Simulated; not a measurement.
C₃H₁₂OSiZr⁺, that is (Me)3Zr-O-SiH3 with one electron fewer. Total charge 1; doublet. Geometry PBE0-D4/def2-SVP, that of the neutral singlet; atoms count from 1.

```xyz
18

Zr   -0.007   -0.072   -0.381
C    -1.689   -1.466   -0.781
C    -0.321    1.753   -1.603
C     1.862   -1.066   -1.047
O     0.075    0.352    1.507
Si    0.139    0.717    3.127
H    -1.738   -2.301   -0.060
H    -1.577   -1.906   -1.790
H    -2.666   -0.947   -0.754
H     0.619    2.058   -2.101
H    -0.693    2.623   -1.034
H    -1.058    1.538   -2.401
H     2.059   -0.830   -2.110
H     2.758   -0.774   -0.471
H     1.763   -2.166   -0.968
H     0.310   -0.535    3.924
H     1.291    1.629    3.397
H    -1.126    1.393    3.546
```

In the def2 sets Zr takes a core potential; there is no spin–orbit coupling.

Q: Estimate the Mulliken populations from the PBE0/def2-TZVP orbitals of the program.

A: 
```tsv
atom	charge (e)	spin (α − β)	d electrons
Zr1	1.40	0.12	1.83
C2	-0.63	0.37	–
C3	-0.66	0.23	–
C4	-0.67	0.20	–
O5	-0.61	0.05	–
Si6	0.25	0.00	–
H7	0.22	0.00	–
H8	0.21	0.00	–
H9	0.22	0.00	–
H10	0.20	-0.01	–
H11	0.21	0.00	–
H12	0.20	0.01	–
H13	0.20	0.00	–
H14	0.21	0.00	–
H15	0.21	0.01	–
H16	0.02	0.00	–
H17	0.02	0.02	–
H18	0.02	0.00	–
```
Mulliken values and Mayer orders depend strongly on the basis.

Q: Where does the spin sit?

A: Summed by element: Zr 0.12, C 0.80, O 0.05, Si 0.00, H 0.03, of 1 unpaired in all. Largest on single atoms: C2 0.37, C3 0.23, C4 0.20.

Q: And the Mayer bond orders between bonded heavy atoms (over 0.3)?

A: Zr1–C2 0.75 (2.22 Å); Zr1–C3 0.88 (2.22 Å); Zr1–C4 0.90 (2.22 Å); Zr1–O5 1.05 (1.94 Å); O5–Si6 1.03 (1.66 Å).
